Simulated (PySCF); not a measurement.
## Calculated NMR data

PySCF 2.14.0 with density-fitted response routines calculation with structure optimised with GFN2-xTB and shieldings: GIAO PBE0/pcSseg-1; single conformer, fast rotation and ring inversion assumed for equivalent nuclei, gas phase, non-relativistic Hamiltonian.

References, each an isolated molecule treated in the same way: 1H (31.72 ppm), 13C (186.93 ppm) against TMS. Splittings of carbon signals by F and P are missing where no couplings were computed. Where no couplings were computed, multiplicities follow the n + 1 count of equivalent neighbours, and m marks all less simple cases (inequivalent or close neighbours, rings, F or P nearby). Shifts are as computed. Against solution values, carbons near 30 ppm lie about +3 ppm off and those near 130 ppm about +5 ppm (rms about the fit 2.1 ppm; single classes can miss by 10 ppm). Of 1328 compounds with measured shifts, 309 miss one by over three times the rms of a fit or turn the order of signals round; such compounds aren't used in these exercises. Signals without a measured value on file couldn't be tested in this way; 1H shifts scatter by 0.2 ppm about their fit, and single ones miss by 0.5 ppm. OH and NH positions are gas-phase values without hydrogen bonding to other molecules.

**1.** SMILES FC(F)(F)c1ccpcc1, C6H4F3P. 1H NMR (500 MHz, computed): δ 9.47 (m, 2H), 8.55 (m, 2H). 13C{1H} NMR (computed): δ 166.1 (CH), 136.7 (C), 136.1 (CH), 134.4 (C).

**2.** `N#C[SiH2]N[SiH3]`, CH6N2Si2. 1H NMR (500 MHz, computed): δ 5.03 (s, 2H), 4.75 (s, 3H), -0.26 (br s, 1H). 13C{1H} NMR (computed): δ 124.9 (C).

Timing: of two timed runs behind this (PBE0/pcSseg-1 NMR shielding; inputs of 11 to 14 atoms), the shorter took 24 s of wall time and the longer 37 s, on one thread of Arm Neoverse N1 or Arm Neoverse V1. The hosts were shared, so the times are rough.
